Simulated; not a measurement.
Computed with an electronic-structure code on PBE0-D4/def2-TZVP structures; ΔE is electronic, products minus reactants. CCSD(T)/CBS adds triple-zeta CCSD(T) − MP2 to the extrapolated MP2 energy (def2 sets, frozen cores). This one scheme is used for every species. DFT in def2-TZVPP. For Ge outer-core shells are correlated without core-valence functions, which leaves a few kJ/mol of doubt a bond. Scalar relativity is left out up to krypton. Each species was taken in one conformer, which may not be the lowest.

Reaction (substitution at a C–Si bond): `C[SiH2][GeH2][OH]` + `O[Si](O)(O)O` → `CO[Si](O)(O)O` + `[OH][GeH2][SiH3]`

| species | r2SCANh energy (Eh) |
| --- | --- |
| `C[SiH2][GeH2][OH]` | -2484.61183 |
| `O[Si](O)(O)O` | -592.98565 |
| `CO[Si](O)(O)O` | -632.26309 |
| `[OH][GeH2][SiH3]` | -2445.29387 |

(1) Work out ΔE.

Largest T1 diagnostic among the species: 0.012.

Results:

(1) ΔE = (-632.26309) + (-2445.29387) − (-2484.61183) − (-592.98565) = 0.04052 Eh = +1.10 eV. CCSD(T)/CBS gives +1.10 eV.

In def2-TZVPP, CCSD(T) changes the Hartree–Fock value by +0.13 eV (the triples alone add +0.01 eV) and MP2 changes it by +0.21 eV. Leaving LDA and LC-ωPBE aside and taking each functional with its dispersion term where it has one, the values, not all of them listed here, spread over 0.13 eV, from BLYP-D4 to PBE-QIDH.

Wall times of runs on species here (9 to 12 atoms): BLYP-D4/def2-TZVPP single point (4 runs), 1.2 to 8 s each; PBE0-D4/def2-TZVP vibrational analysis (4 runs), 64 s to 5.6 min each. They ran on 2 to 4 threads of Arm Neoverse V2 or Intel Xeon at 2.5 GHz (where recorded). Some hosts were shared, so the times are rough. The program was a development build.
